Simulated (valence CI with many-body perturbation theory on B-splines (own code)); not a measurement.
## Energy levels of Rn LXVI

Calculated by configuration interaction combined with many-body perturbation theory (CI+MBPT): three valence electrons over a frozen Dirac-Fock core [Ar], radial functions for each j: 7 s, 7 p, 8 d, 6 f, 4 g, 1 h, with the one-electron correlation potential Σ1, the two-electron term Σ2, the three-electron term Σ3, Breit, model QED; selected CI, second order for the rest, scaled by the run's own slope (own B-spline code, finite nucleus).

No measured spectrum was set against this ion. As an estimate, large intervals hold to a few tenths of a per cent, small ones and those within an open d or f shell to about a per cent. The list stops below the first excitations out of the core. Only levels of the ground parity were solved; by the run's estimate the other parity begins above the list, which can be wrong where configurations are misplaced.

Levels 1 to 7 of 7, with energies above the lowest level, (3d3/2^3) J=3/2. "Leading %" is the weight of the configuration and term that name the level; weights of strongly mixed levels are sums over their largest components and can fall short, so below about 35 % the name and the second component can differ from the true leading terms, or belong to a minority configuration. In the jj column 3d3/2^4 stands for four electrons in 3d with j = 3/2. Lifetimes count E1, E2, E3, M1 and M2 decay at the calculated energies, and are blank where another channel may lead or the interval is too uncertain; long ones can be off by a factor of two.

```
No.  Configuration  Term    J  E (cm⁻¹)  Leading %  Lifetime  Second component             Leading jj
  1            3d³    ²D  3/2         0         42                 40 % 3d³ ⁴F        3d3/2^3 (100 %)
  2            3d³    ⁴F  5/2   1129300         79   32.1 ns       19 % 3d³ ²D  3d3/2^2 3d5/2 (100 %)
  3            3d³    ⁴P  3/2   1188100         38   40.8 ns       34 % 3d³ ⁴F  3d3/2^2 3d5/2 (100 %)
  4            3d³    ²H  9/2   1218300         49                 41 % 3d³ ²G  3d3/2^2 3d5/2 (100 %)
  5            3d³    ²G  7/2   1227500         51   59.6 μs       26 % 3d³ ⁴F   3d3/2^2 3d5/2 (99 %)
  6            3d³    ⁴P  1/2   1241200         56    111 ns       44 % 3d³ ²P  3d3/2^2 3d5/2 (100 %)
  7            3d³    ²D  5/2   1483000         51    484 ns       25 % 3d³ ⁴P   3d3/2^2 3d5/2 (99 %)
```

The ionisation energy to 3d² ³F2 of the next ion comes out as 7449 eV (NIST: 7450 ± 30 eV (theoretical)). All 7 levels together are meant to be complete up to 2292600 cm⁻¹.

Run time: the run behind this took 18 s (wall time) on one thread of Arm Neoverse V1. The host was shared with other jobs, which can slow a run.
